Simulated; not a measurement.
Ideal-gas functions of Br$_{3}$HOSi, SMILES `O[Si](Br)(Br)Br` at 500 K and 1 bar, from a frequency run at PBE0-D4/def2-TZVP.

Molar mass 284.8 g/mol, point group Cs (symmetry number 1), electronic degeneracy 1, moments of inertia 605.655, 620.101, 1029.41 u Å². Harmonic wavenumbers (cm⁻¹, unscaled): 89, 104, 161, 166, 225, 249, 323, 499, 505, 823, 958, 3897.

Use S(trans) = R[1.5 ln M + 2.5 ln T − 1.1517]; rotational temperatures θ = 24.2544 K / I; S(rot) = R[ln(√π/σ · √(T³/θAθBθC)) + 1.5]; for each mode x = 1.438777 ν̃/T, S = R[x/(eˣ − 1) − ln(1 − e⁻ˣ)] and H = RT x/(eˣ − 1); 1 cm⁻¹ = 0.0119627 kJ/mol; R = 8.31446 J/(mol·K).

Problem. By hand: the entropy, in J/(mol·K).

Solution. Translation 190.1. Rotation: θ = 0.04, 0.0391, 0.0236 K, giving 137.2. Vibration, mode by mode: 19.66, 18.38, 14.79, 14.54, 12.07, 11.26, 9.22, 5.99, 5.90, 2.85, 2.10, 0.00, in all 116.8. Electronic 0.0. Sum 444.1 J/(mol·K).

Problem. By hand: H − E and G − E in kJ/mol, counted from the electronic energy.

Solution. Zero-point energy ½ × 7999 × 0.0119627 = 47.8; thermal vibration 27.5; translation, rotation and pV give 4 RT = 16.6. H − E = 91.9 kJ/mol, and G − E = 91.9 − 500 × 444.1/1000 = -130.1 kJ/mol.

Vibration gives 26 % of the entropy, 38.0 J/(mol·K) of it from the modes under 150 cm⁻¹: soft modes count most, and the harmonic formula is weakest for them. The sum counts one conformer and one mirror image; others add a mixing term.

Wall times of runs on this molecule (6 atoms): PBE0-D4/def2-TZVP relaxation, 58 s; PBE0-D4/def2-TZVP vibrational analysis, 3.8 min. They ran on 4 threads of Arm Neoverse V2. The hosts were shared with other jobs. The program was a development build.
